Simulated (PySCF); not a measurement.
Isomers of C3H11NOSi2.

All values: B3LYP/def2-SVPD (PySCF) at GFN2-xTB geometries, gas phase, one conformer each. Core orbitals are frozen in the response; Δα² is half the sum of the squared differences of the principal polarisabilities.

(1) Rank by polarisability anisotropy Δα, highest first.
A. `[NH2:1][Si@@H:2]([O:3][SiH3:4])[CH:5]1[CH2:6][CH2:7]1` with H–N1–Si2–O3 46° and -174°, N1–Si2–O3–Si4 30°, N1–Si2–C5–C6 148°
B. `[CH2:1]=[C:2]([CH3:3])[Si@H:4]([NH2:5])[O:6][SiH3:7]` with C1–C2–Si4–N5 129°, C2–Si4–N5–H -165° and 57°, C2–Si4–O6–Si7 42°
C. `[CH3:1][O:2][SiH2:3]/[CH:4]=[CH:5]/[SiH2:6][NH2:7]` with C1–O2–Si3–C4 -57°, O2–Si3–C4–C5 155°, C4–C5–Si6–N7 160°, C5–Si6–N7–H -47° and 175°
D. `[CH3:1][NH:2][SiH2:3][C:4](=[O:5])[SiH2:6][CH3:7]` with C1–N2–Si3–C4 -60°, N2–Si3–C4–O5 37°, Si3–C4–Si6–C7 -46°
E. `[CH2:1]=[C:2]([CH3:3])[SiH2:4][NH:5][SiH2:6][OH:7]` with C1–C2–Si4–N5 -17°, C2–Si4–N5–Si6 169°, Si4–N5–Si6–O7 27°, N5–Si6–O7–H 46°

(2) Rank by mean static polarisability, highest first.
A. `[CH2:1]=[CH:2][CH2:3][Si@@H:4]([OH:5])[SiH2:6][NH2:7]` with C1–C2–C3–Si4 -101°, C2–C3–Si4–O5 -56°, C3–Si4–O5–H -52°, C3–Si4–Si6–N7 -165°, Si4–Si6–N7–H 45° and -177°
B. `[CH2:1]=[C:2]([CH3:3])[Si@H:4]([NH2:5])[O:6][SiH3:7]` with C1–C2–Si4–N5 129°, C2–Si4–N5–H -165° and 57°, C2–Si4–O6–Si7 42°
C. `[NH2:1][Si@@H:2]([O:3][SiH3:4])[CH:5]1[CH2:6][CH2:7]1` with H–N1–Si2–O3 46° and -174°, N1–Si2–O3–Si4 30°, N1–Si2–C5–C6 148°
D. `[CH3:1][O:2][SiH2:3]/[CH:4]=[CH:5]\[SiH2:6][NH2:7]` with C1–O2–Si3–C4 -57°, O2–Si3–C4–C5 -43°, C4–C5–Si6–N7 -177°, C5–Si6–N7–H 49° and -175°

Answers

(1) C (6.61 Å³), D (5.44 Å³), E (4.81 Å³), B (3.51 Å³), A (2.91 Å³).

(2) A (15.25 Å³), D (14.93 Å³), B (14.52 Å³), C (14.05 Å³).

All values together:

```csv
SMILES,μ (D),HOMO (eV),LUMO (eV),α (Å³),Δα (Å³)
C=CC[Si@@H](O)[SiH2]N,1.20,-6.66,-0.71,15.25,3.46
CN[SiH2]C(=O)[SiH2]C,1.84,-5.72,-1.99,15.43,5.44
C=C(C)[SiH2]N[SiH2]O,1.98,-7.17,-0.48,14.75,4.81
N[Si@@H](O[SiH3])C1CC1,1.21,-7.17,-0.01,14.05,2.91
C=C(C)[Si@H](N)O[SiH3],1.37,-7.22,-0.33,14.52,3.51
CO[SiH2]/C=C\[SiH2]N,1.35,-7.14,-1.32,14.93,4.81
CO[SiH2]/C=C/[SiH2]N,2.25,-7.21,-1.23,15.43,6.61
```

Conformers: `[CH2:1]=[CH:2][CH2:3][Si@@H:4]([OH:5])[SiH2:6][NH2:7]` with C1–C2–C3–Si4 -101°, C2–C3–Si4–O5 -56°, C3–Si4–O5–H -52°, C3–Si4–Si6–N7 -165°, Si4–Si6–N7–H 45° and -177°; `[CH3:1][NH:2][SiH2:3][C:4](=[O:5])[SiH2:6][CH3:7]` with C1–N2–Si3–C4 -60°, N2–Si3–C4–O5 37°, Si3–C4–Si6–C7 -46°; `[CH2:1]=[C:2]([CH3:3])[SiH2:4][NH:5][SiH2:6][OH:7]` with C1–C2–Si4–N5 -17°, C2–Si4–N5–Si6 169°, Si4–N5–Si6–O7 27°, N5–Si6–O7–H 46°; `[NH2:1][Si@@H:2]([O:3][SiH3:4])[CH:5]1[CH2:6][CH2:7]1` with H–N1–Si2–O3 46° and -174°, N1–Si2–O3–Si4 30°, N1–Si2–C5–C6 148°; `[CH2:1]=[C:2]([CH3:3])[Si@H:4]([NH2:5])[O:6][SiH3:7]` with C1–C2–Si4–N5 129°, C2–Si4–N5–H -165° and 57°, C2–Si4–O6–Si7 42°; `[CH3:1][O:2][SiH2:3]/[CH:4]=[CH:5]\[SiH2:6][NH2:7]` with C1–O2–Si3–C4 -57°, O2–Si3–C4–C5 -43°, C4–C5–Si6–N7 -177°, C5–Si6–N7–H 49° and -175°; `[CH3:1][O:2][SiH2:3]/[CH:4]=[CH:5]/[SiH2:6][NH2:7]` with C1–O2–Si3–C4 -57°, O2–Si3–C4–C5 155°, C4–C5–Si6–N7 160°, C5–Si6–N7–H -47° and 175°.

Timing: 7 timed runs behind this (TDDFT B3LYP/def2-SVPD; inputs of 18 atoms) took 52 to 99 s of wall time each (median 85 s), on one thread of Arm Neoverse N1 or Intel Xeon Platinum 8259CL. The hosts were shared with other jobs, which can slow a run.
